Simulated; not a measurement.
Q: Coulomb parameter of the 5f shell of the neptunium ion Np3+ in the model configuration [Rn] 5f3 7s1, as a second difference U = [E(n + 1) + E(n - 1) - 2 E(n)] / (1)^2 with all orbitals relaxed. "Bare": the charge of the atom changes with n. "Screened": the 7s shell takes up the change at fixed total charge, which measures U(5f,5f) + U(7s,7s) - 2 U(5f,7s). All-electron calculation, scalar-relativistic Kohn-Sham, BLYP, spin-unpolarised, spherical densities, finite nucleus; Fermi nuclear charge, rms radius 5.7436 fm. Program: a radial shooting solver on a logarithmic mesh with Libxc functionals. Estimate both.

A: U(bare) = 14.311 eV, U(screened by 7s) = 4.075 eV, against the Slater integral F0(5f,5f) = 19.209 eV with frozen orbitals.

Time and hardware: 5 timed runs behind this needed 0.23 to 0.24 s of wall time each (median 0.23 s), on one thread (processor not recorded).
